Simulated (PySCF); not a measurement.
**Ionisation energy along the 36-electron series**

Calculated with PySCF 2.14 and a two-component X2C-1e Hamiltonian (Gaussian nucleus, no Breit or QED terms), each ion in its own even-tempered basis scaled to its charge; GMP2 freezes [Ne] and drops the highest virtual spinors. Values in eV. NIST values: (m) measured, (s) semi-empirical, (t) theoretical.

| ion | configuration | GHF (screened spin-orbit) | GMP2 (screened spin-orbit) | NIST |
| --- | --- | --- | --- | --- |
| Es⁶³⁺ | [Kr] | 4446.2 | 4447.6 | 4456 ± 19 (t) |
| Md⁶⁵⁺ | [Kr] | 4707.0 | 4708.4 | 4720 ± 30 (t) |

Problem. Fill in the row of Fm⁶⁴⁺.

Solution. configuration: [Kr]; GHF (screened spin-orbit): 4577.8; GMP2 (screened spin-orbit): 4579.3; NIST: 4586 ± 24 (t).
